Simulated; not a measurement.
Relaxation of [H8NSi2]+ (intended: SMILES [SiH3][NH2+][SiH3]; every atom displaced at random, sigma 0.10 A; pre-relaxed with PBE/def2-TZVP). Method: frozen-core MP2/def2-TZVP, restricted.

Input:
```yaml
crystal:
  periodic: [false, false, false]
  atoms:
    - { symbol: Si, position_ang: [1.503596, 0.635124, -0.011485] }
    - { symbol: N, position_ang: [0.152401, -0.682267, -0.141444] }
    - { symbol: Si, position_ang: [-1.624983, -0.092168, 0.123967] }
    - { symbol: H, position_ang: [2.766539, -0.11025, -0.232516] }
    - { symbol: H, position_ang: [1.147034, 1.588692, -1.089353] }
    - { symbol: H, position_ang: [1.325877, 1.163674, 1.362407] }
    - { symbol: H, position_ang: [0.356063, -1.434552, 0.534491] }
    - { symbol: H, position_ang: [0.217898, -1.133722, -1.066758] }
    - { symbol: H, position_ang: [-1.796175, 0.940217, -0.926433] }
    - { symbol: H, position_ang: [-1.599236, 0.436378, 1.508986] }
    - { symbol: H, position_ang: [-2.448913, -1.311226, -0.061861] }
basis:
  gaussian: { orbitals: def2-TZVP }
correlation:
  method: mp2
scf:
  omitted_lower_state_checks: [cluster_reference, increment]
total_charge: 1
magnetization:
  spin_polarized: false
relax:
  f_tol: 0.004
  max_steps: 150
  escape_saddle: false
```

Output:

```
[...]
these checks for a lower state are left out or cut short: cluster_reference, increment
integrals: 0.16 GiB planned
1153 factors; integrals over basis functions are off by at most 3.0e-4 eV
mean field: 0.53 GiB planned
mean field evaluation 1: about -17324.4689 eV, gradient 4.2e1 eV
mean field evaluation 2: about -17324.6787 eV, gradient 4.2e1 eV
mean field evaluation 4: about -17328.7781 eV, gradient 3.4e0 eV
mean field evaluation 8: about -17328.8352 eV, gradient 9.8e-2 eV
mean field -17328.83527701 eV, -636.8229505237 hartree, gradient 2.7e-6 eV, S^2 0.000000; 0 other end points of the search recorded, 0 dependent functions left out
11 core orbitals not correlated
reference -17328.83527701 eV, -636.8229505237 hartree; 10, 10 occupied and 132, 132 virtual orbitals, 1153 factors
densities: 0.54 GiB planned
second order -12.06863667 eV of doubles, -0.00000000 eV of singles
the calculation of the forces begins
mean field evaluation 16: about -17328.8353 eV, gradient 2.7e-6 eV
relax step   1: F+E_penalty+E_count = -17340.90391368 eV  Δ(F+E_penalty+E_count) = +0.000e0 eV  max|allowed force component| = 3.177e-1 eV/Å  Δτ_max = 0.0000 Å  (48 SCF iters, accepted)
these checks for a lower state are left out or cut short: starts, cluster_reference, orbital_swaps, neighbouring_geometries, increment
integrals: 0.16 GiB planned
1153 factors; integrals over basis functions are off by at most 2.9e-4 eV
mean field: 0.53 GiB planned
mean field -17328.87381858 eV, -636.8243669002 hartree, gradient 6.1e-6 eV, S^2 0.000000; 0 other end points of the search recorded, 0 dependent functions left out
11 core orbitals not correlated
reference -17328.87381858 eV, -636.8243669002 hartree; 10, 10 occupied and 132, 132 virtual orbitals, 1153 factors
densities: 0.54 GiB planned
second order -12.05168631 eV of doubles, -0.00000000 eV of singles
the calculation of the forces begins
relax step   2: F+E_penalty+E_count = -17340.92550489 eV  Δ(F+E_penalty+E_count) = -2.159e-2 eV  max|allowed force component| = 7.131e-2 eV/Å  Δτ_max = 0.0160 Å  (47 SCF iters, accepted)
these checks for a lower state are left out or cut short: starts, cluster_reference, orbital_swaps, neighbouring_geometries, increment
integrals: 0.16 GiB planned
1153 factors; integrals over basis functions are off by at most 2.9e-4 eV
mean field: 0.53 GiB planned
mean field evaluation 32: about -17328.8818 eV, gradient 1.9e-2 eV
mean field -17328.88181970 eV, -636.8246609361 hartree, gradient 6.0e-6 eV, S^2 0.000000; 0 other end points of the search recorded, 0 dependent functions left out
11 core orbitals not correlated
reference -17328.88181970 eV, -636.8246609361 hartree; 10, 10 occupied and 132, 132 virtual orbitals, 1153 factors
densities: 0.54 GiB planned
second order -12.04534657 eV of doubles, -0.00000000 eV of singles
the calculation of the forces begins
relax step   3: F+E_penalty+E_count = -17340.92716628 eV  Δ(F+E_penalty+E_count) = -1.661e-3 eV  max|allowed force component| = 3.906e-2 eV/Å  Δτ_max = 0.0101 Å  (47 SCF iters, accepted)
these checks for a lower state are left out or cut short: starts, cluster_reference, orbital_swaps, neighbouring_geometries, increment
integrals: 0.16 GiB planned
1153 factors; integrals over basis functions are off by at most 2.9e-4 eV
mean field: 0.53 GiB planned
mean field -17328.88209066 eV, -636.8246708936 hartree, gradient 6.0e-6 eV, S^2 0.000000; 0 other end points of the search recorded, 0 dependent functions left out
11 core orbitals not correlated
reference -17328.88209066 eV, -636.8246708936 hartree; 10, 10 occupied and 132, 132 virtual orbitals, 1153 factors
densities: 0.54 GiB planned
second order -12.04512593 eV of doubles, -0.00000000 eV of singles
the calculation of the forces begins
relax step   4: F+E_penalty+E_count = -17340.92721659 eV  Δ(F+E_penalty+E_count) = -5.031e-5 eV  max|allowed force component| = 4.166e-3 eV/Å  Δτ_max = 0.0020 Å  (47 SCF iters, accepted)
these checks for a lower state are left out or cut short: starts, cluster_reference, orbital_swaps, neighbouring_geometries, increment
integrals: 0.16 GiB planned
1153 factors; integrals over basis functions are off by at most 2.9e-4 eV
mean field: 0.53 GiB planned
mean field -17328.88203344 eV, -636.8246687907 hartree, gradient 6.0e-6 eV, S^2 0.000000; 0 other end points of the search recorded, 0 dependent functions left out
11 core orbitals not correlated
reference -17328.88203344 eV, -636.8246687907 hartree; 10, 10 occupied and 132, 132 virtual orbitals, 1153 factors
densities: 0.54 GiB planned
second order -12.04518787 eV of doubles, -0.00000000 eV of singles
the calculation of the forces begins
relax step   5: F+E_penalty+E_count = -17340.92722130 eV  Δ(F+E_penalty+E_count) = -4.709e-6 eV  max|allowed force component| = 2.368e-3 eV/Å  Δτ_max = 0.0006 Å  (47 SCF iters, accepted)
these checks for a lower state are left out or cut short: cluster_reference, increment
integrals: 0.16 GiB planned
1153 factors; integrals over basis functions are off by at most 2.9e-4 eV
mean field: 0.53 GiB planned
mean field evaluation 64: about -17328.8820 eV, gradient 2.8e-3 eV
mean field -17328.88203344 eV, -636.8246687907 hartree, gradient 6.0e-6 eV, S^2 0.000000; 1 other end points of the search recorded, 0 dependent functions left out
11 core orbitals not correlated
reference -17328.88203344 eV, -636.8246687907 hartree; 10, 10 occupied and 132, 132 virtual orbitals, 1153 factors
densities: 0.54 GiB planned
second order -12.04518787 eV of doubles, -0.00000000 eV of singles
the calculation of the forces begins
Total energy: -17340.92722130 eV, -637.2673212802 hartree
Atom 0 at     1.496209     0.630243    -0.011884 Å, force     0.000006     0.000433     0.000010 eV/Å
Atom 1 at     0.150094    -0.671587    -0.139198 Å, force    -0.000461     0.002368     0.000521 eV/Å
Atom 2 at    -1.616189    -0.093322     0.123170 Å, force    -0.000231     0.000375     0.000152 eV/Å
Atom 3 at     2.743365    -0.107190    -0.229775 Å, force    -0.000371    -0.000653     0.000070 eV/Å
Atom 4 at     1.144533     1.572711    -1.077530 Å, force     0.000554    -0.000017    -0.000175 eV/Å
Atom 5 at     1.320723     1.153913     1.345623 Å, force     0.000413     0.000343    -0.000146 eV/Å
Atom 6 at     0.352871    -1.421124     0.531631 Å, force     0.000249    -0.001127    -0.000180 eV/Å
Atom 7 at     0.215544    -1.122201    -1.058763 Å, force     0.000210    -0.001106    -0.000292 eV/Å
Atom 8 at    -1.786043     0.927862    -0.914224 Å, force    -0.000484     0.000062     0.000228 eV/Å
Atom 9 at    -1.591714     0.428702     1.492262 Å, force    -0.000494    -0.000310     0.000107 eV/Å
Atom 10 at    -2.429293    -1.298108    -0.061311 Å, force     0.000610    -0.000368    -0.000295 eV/Å
Dipole moment:     0.080815    -0.361588    -0.074944 e Å
Checks for a lower state left out: cluster_reference, increment
```

Vibrations at the relaxed geometry, end of the output:

```
Atom 3 at     2.743365    -0.107190    -0.229775 Å, force    -0.000371    -0.000653     0.000070 eV/Å
Atom 4 at     1.144534     1.572711    -1.077530 Å, force     0.000554    -0.000017    -0.000174 eV/Å
Atom 5 at     1.320723     1.153913     1.345623 Å, force     0.000413     0.000343    -0.000146 eV/Å
Atom 6 at     0.352871    -1.421124     0.531631 Å, force     0.000249    -0.001125    -0.000181 eV/Å
Atom 7 at     0.215544    -1.122200    -1.058763 Å, force     0.000210    -0.001106    -0.000294 eV/Å
Atom 8 at    -1.786043     0.927862    -0.914224 Å, force    -0.000485     0.000062     0.000229 eV/Å
Atom 9 at    -1.591714     0.428702     1.492262 Å, force    -0.000494    -0.000310     0.000108 eV/Å
Atom 10 at    -2.429293    -1.298108    -0.061311 Å, force     0.000610    -0.000368    -0.000295 eV/Å
Dipole moment:     0.080815    -0.361588    -0.074944 e Å
Vibrations: -44.52 138.57 179.46 504.66 525.64 590.91 615.52 692.66 770.09 857.11 938.32 965.12 965.75 975.04 975.23 980.22 1108.85 1151.54 1596.14 2349.29 2351.07 2381.99 2384.25 2386.41 2387.04 3399.79 3467.71 cm⁻¹, zero-point energy 2.209298 eV
Checks for a lower state left out: cluster_reference, increment
```

Outcome: the intended bonds are there; the structure is C2v, with one imaginary mode at 44i cm⁻¹ (a twist of the two SiH3 groups), so it appears to be a shallow saddle point rather than a minimum. The run did not follow this mode. The symmetry of the start probably held the run here. Bonds are judged by distance (1.2 times the sum of covalent radii, 1.32 for bridging hydrogen, 1.5 where pieces are held stiffly; atoms across a flat four-ring of two O, N, S or halogen bridges, and doubly bridged s-block atoms, are not joined).
